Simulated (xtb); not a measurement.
The aim was a calculation of HIn, charge +1, doublet, at the geometry of the source list (GFN-xTB shapes and energies of metal compounds can be far from the true ones) (a state made from the parent by changing its charge; the spin is typed, not shown lowest) with GFN2-xTB (xtb 6.7.1).

Here is a job for xtb.
```
$ xtb mol.xyz --gfn 2 --chrg 1 --uhf 1 --json

# file mol.xyz
2

In    0,54800000    0.16620000   -0.80130000
H    -0.54800000   -0.16620000    0.80130000
```

The log (banner, timings and long lists left out):

```
   ID    Z sym.   atoms
    1   49 In     1
    2    1 H      2

           -------------------------------------------------
          |                Calculation Setup                |
           -------------------------------------------------

           -------------------------------------------------
          |                 G F N 2 - x T B                 |
           -------------------------------------------------

          ...................................................
          :                      SETUP                      :
          :.................................................:
          :  # basis functions                  11          :
          :  # atomic orbitals                  10          :
          :  # shells                            4          :
          :  # electrons                         3          :
          :  max. iterations                   250          :
          :  Hamiltonian                  GFN2-xTB          :
          :  restarted?                      false          :
          :  GBSA solvation                  false          :
          :  PC potential                    false          :
          :  electronic temp.          300.0000000     K    :
          :  accuracy                    1.0000000          :
          :  -> integral cutoff          0.2500000E+02      :
          :  -> integral neglect         0.1000000E-07      :
          :  -> SCF convergence          0.1000000E-05 Eh   :
          :  -> wf. convergence          0.1000000E-03 e    :
          :  Broyden damping             0.4000000          :
          :  net charge                          1          :
          :  unpaired electrons                  1          :
          ...................................................

 iter      E             dE          RMSdq      gap      omega  full diag
   1     -1.2306883 -0.123069E+01  0.158E+01    5.71       0.0  T
   2     -1.2366437 -0.595542E-02  0.940E+00    5.95       1.0  T
   3     -1.2376760 -0.103229E-02  0.182E+00    5.74       1.0  T
   4     -1.2379578 -0.281816E-03  0.629E-01    5.53       1.0  T
   5     -1.2379901 -0.323308E-04  0.801E-02    5.60       1.0  T
   6     -1.2379908 -0.668646E-06  0.370E-02    5.62       1.9  T
   7     -1.2379908 -0.536791E-08  0.450E-03    5.62      15.7  T
   8     -1.2379908 -0.760315E-08  0.146E-03    5.62      48.5  T
   9     -1.2379908 -0.312439E-11  0.393E-04    5.62     180.0  T
[...]
         :: total energy              -1.234946512973 Eh    ::
[...]
         3                         -0.4267637             -11.6128 (LUMO)
         4                         -0.4267637             -11.6128
         5                         -0.3574972              -9.7280
         6                         -0.3035009              -8.2587
         7                         -0.3035009              -8.2587
         8                         -0.2910717              -7.9205
         9                         -0.2910717              -7.9205
        10                          0.2604278               7.0866
      -------------------------------------------------------------
                  HL-Gap            0.2066301 Eh            5.6227 eV
             Fermi-level           -0.6266480 Eh          -17.0520 eV

     #   Z          covCN         q      C6AA      α(0)
     1  49 In       0.901     0.806   481.837    57.569
     2   1 H        0.901     0.194     1.131     1.664

 Mol. C6AA /au·bohr⁶  :        525.382643
 Mol. C8AA /au·bohr⁸  :      73058.953862
 Mol. α(0) /au        :         59.233000

Wiberg/Mayer (AO) data.
largest (>0.10) Wiberg bond orders for each atom

 ---------------------------------------------------------------------------
     #   Z sym  total        # sym  WBO       # sym  WBO       # sym  WBO
 ---------------------------------------------------------------------------
     1  49 In   0.591 --     2 H    0.591
     2   1 H    0.591 --     1 In   0.591
 ---------------------------------------------------------------------------

Topologies differ in total number of bonds
Writing topology from bond orders to xtbtopo.mol

molecular dipole:
                 x           y           z       tot (Debye)
 q only:       -0.201       0.192      -0.926
   full:       -0.153       0.221      -1.066       2.794
molecular quadrupole (traceless):
                xx          xy          yy          xz          yz          zz
 q only:       -0.988       0.095      -1.152      -0.457      -0.713       2.139
  q+dip:       -1.259       0.131      -1.410      -0.629      -0.884       2.668
   full:       -0.557      -0.054      -0.515       0.261      -0.344       1.072

           -------------------------------------------------
          | TOTAL ENERGY               -1.234946512973 Eh   |
          | GRADIENT NORM               0.047950303105 Eh/α |
          | HOMO-LUMO GAP               5.622690947061 eV   |
           -------------------------------------------------

normal termination of xtb
```

**Question.** Why isn't this the intended calculation, and what should change?

**Answer.** A coordinate of atom 1 has a decimal comma. The run ends without an error, but with the wrong result: -1.23495 Eh against -1.24539 Eh for the correct input (6.55 kcal/mol). Signs: gap 5.62 eV in place of 5.70 eV; gradient norm 0.048 Eh/bohr in place of 0.022 Eh/bohr. Mend: use a decimal point.
```diff
-In    0,54800000    0.16620000   -0.80130000
+In     0.54800000     0.16620000    -0.80130000
```
